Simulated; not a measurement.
Consider the ligand exchange at the Si–C bond: `CC(=S)[SiH](F)Cl` + `[NH2][GeH3]` → `F[SiH](Cl)[NH][GeH3]` + `CC=S`.

Program: an electronic-structure code. Geometries: PBE0-D4/def2-TZVP. ΔE: electronic, gas phase. CCSD(T)/CBS adds triple-zeta CCSD(T) − MP2 to the extrapolated MP2 energy (def2 sets, frozen cores). DFT in def2-TZVPP. For Ge outer-core shells are correlated without core-valence functions, which leaves a few kJ/mol of doubt a bond. Scalar relativity is left out up to krypton. One conformer a species, not always the lowest.

CCSD(T)/CBS gives -84.3 kJ/mol.

Q: Another level gave -71.1 kJ/mol. Which?
A. B2PLYP/def2-TZVPP
B. PBE-D4/def2-TZVPP
C. HF/def2-TZVPP
D. r2SCAN-D4/def2-TZVPP

A: B. PBE-D4 -71.1, B2PLYP -85.6, HF/def2-TZVPP -103.0, r2SCAN-D4 -81.1 kJ/mol.

Largest T1 diagnostic among the species: 0.016.

In def2-TZVPP, CCSD(T) changes the Hartree–Fock value by +17.4 kJ/mol (the triples alone add +3.5 kJ/mol) and MP2 changes it by +19.4 kJ/mol. From PBE to PBE0 (25 % exact exchange), in def2-TZVPP and without D4, ΔE moves by −7.3 kJ/mol. The D4 term adds +3.6 kJ/mol with B3LYP and +2.1 kJ/mol with PBE0; it sums over pairs of atoms, weighted by their polarisabilities, and B3LYP, whose exchange is more repulsive, gets the larger term.

B3LYP here is the variant with VWN-RPA as its local correlation; programs differ in this.

CCSD(T)/CBS has its own doubt, a few kJ/mol and more with outer-core shells, so smaller differences from it don't rank the levels.

Wall times of runs on species here (7 to 10 atoms): PBE-D4/def2-TZVPP single point (4 runs), 1 to 12 s each; PBE0-D4/def2-TZVPP single point (4 runs), 1 to 14 s each; PBE0-D4/def2-TZVP vibrational analysis (3 runs), 28 s to 8 min each; CCSD(T)/def2-TZVPP single point (4 runs), 10 s to 6.7 min each. They ran on 2 to 4 threads of Arm Neoverse V1 (where recorded). Some hosts were shared, so the times are rough. The program was a development build.
